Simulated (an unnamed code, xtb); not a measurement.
**CH4GeSn: which of two structures lies lower**

We compare I, a singlet given by its coordinates, with II, a singlet given by its coordinates. Both are isolated molecules in the gas phase, relaxed with PBE-D3(BJ)/def2-SVP.

I (Å):

```
atom    x (Å)    y (Å)    z (Å)
   C  -1.0477  -1.0352  -0.5419
  Ge  -1.9443  -0.2711  -2.1989
  Sn  -2.8293  -2.3568  -0.5948
   H  -0.0780  -1.5351  -0.7243
   H  -0.9925  -0.3440   0.3198
   H  -3.4829  -0.5149  -1.3736
   H  -2.4013  -1.9236  -2.6086
```

Close contacts (Å): C1–Ge2 2.03, C1–Sn3 2.22, Ge2–Sn3 2.78, C1–H4 1.11, C1–H5 1.11, Ge2–H6 1.76, Ge2–H7 1.76, Sn3–H6 2.10, Sn3–H7 2.10.

II (Å):

```xyz
7

C    -1.5838   -0.4349   -1.2903
Ge   -1.3295   -2.4758   -1.9694
Sn   -2.0961   -2.3313    0.4957
H    -0.5681   -0.0337   -1.4754
H    -1.8899   -0.0253   -0.2845
H    -2.3133    0.0016   -1.9978
H    -2.9553   -2.7828   -1.2701
```

Close contacts (Å): C1–Ge2 2.17, C1–Sn3 2.65, Ge2–Sn3 2.59, C1–H4 1.11, C1–H5 1.13, C1–H6 1.11, Ge2–H7 1.80, Sn3–H5 2.44, Sn3–H7 2.01.

Task: Estimate which is lower in electronic energy at CCSD(T)/def2-TZVP, and by roughly how much.

Result: The CCSD(T)/def2-TZVP calculation puts structure I lower, by 0.056 eV.

The same difference at several levels:

```json
{"level": "PBE-D3(BJ)/def2-SVP", "geometry": "PBE-D3(BJ)/def2-SVP", "E(II) − E(I) (eV)": "−0.021", "departure from the last row (eV)": "−0.078", "job, with rough time for the two": "optimisation, 47 s"}
{"level": "HF/def2-TZVP", "geometry": "PBE-D3(BJ)/def2-SVP", "E(II) − E(I) (eV)": "+0.011", "departure from the last row (eV)": "−0.045", "job, with rough time for the two": "part of the CCSD(T) run"}
{"level": "MP2/def2-TZVP", "geometry": "PBE-D3(BJ)/def2-SVP", "E(II) − E(I) (eV)": "+0.049", "departure from the last row (eV)": "−0.007", "job, with rough time for the two": "part of the CCSD(T) run"}
{"level": "CCSD(T)/def2-TZVP", "geometry": "PBE-D3(BJ)/def2-SVP", "E(II) − E(I) (eV)": "+0.056", "departure from the last row (eV)": "", "job, with rough time for the two": "single point, 82 s"}
```

PBE-D3(BJ)/def2-SVP, HF/def2-TZVP find them nearly level. The largest departure from CCSD(T)/def2-TZVP is that of PBE-D3(BJ)/def2-SVP, 0.078 eV. Levels run at GFN2-xTB geometries aren't shown.

With harmonic frequencies from PBE-D3(BJ)/def2-SVP (ideal gas, rigid rotor, one conformer each, 298.15 K, 1 atm): the zero-point term adds +0.096 eV; ΔH is +0.167 and ΔG +0.133 eV.

The correlated steps freeze 14 core orbitals; the filled d shell of Ge and Sn is correlated, in a basis made for valence electrons. Atoms past krypton carry core potentials in the def2 sets and no spin–orbit term is included. Mirror images aren't counted in ΔG. Run with the unnamed code; the last row on 2 threads of Intel(R) Xeon(R) Processor @ 2.70GHz on a shared host.

Run times: on 2 threads of Intel Xeon at 2.7 GHz. The machines were shared with other jobs. The unnamed code was a development build.
